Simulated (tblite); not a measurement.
Species: C4HF2N2 (doublet state).
Z-matrix (Å and degrees, GFN2-xTB geometry), rows numbered from 1:
```
F 
C   1  1.3167
C   2  1.3909  1  123.50
N   3  1.2781  2  120.33  1  -179.96
C   4  1.3221  3  123.20  2    -0.03
C   5  1.3934  4  115.70  3    -0.01
F   6  1.3277  5  120.56  4  -179.95
N   2  1.3137  1  117.41  3   179.98
H   5  1.0784  4  120.46  3   179.98
```

All values are computed: GFN2-xTB (tblite) harmonic vibrations without scaling, gas phase. The method is semi-empirical: single wavenumbers can be off by several per cent or more. Open shells enter through the occupations alone, without spin polarisation, and single modes of such species can be off by tens of per cent.

How many normal modes are there?

9 atoms, non-linear: 3N − 6 = 21.

What is the point group of the computed structure, and how do the modes divide by symmetry?

Cs. The vibrations span 15 a′ + 6 a″.

How many distinct wavenumbers does the calculation give?

21: Cs has no degenerate species.

How many fundamentals are allowed in the infrared by symmetry?

21 of 21: in Cs every mode is allowed. All fundamentals are allowed in the Raman spectrum.

What thermal excitation has the softest real mode at 298.15 K?

173.3 cm⁻¹ is a vibrational temperature θ of 249 K. The population of v = 1 over v = 0 is exp(−θ/T) = 0.43, and the mean quantum number is 0.76.

Cost: the GFN2-xTB harmonic vibrations run behind this (9 atoms in its input) took 0.17 s of wall time on one thread of Arm Neoverse V2, with a peak memory of 0.18 GiB. The host was shared with other jobs, which can slow a run.
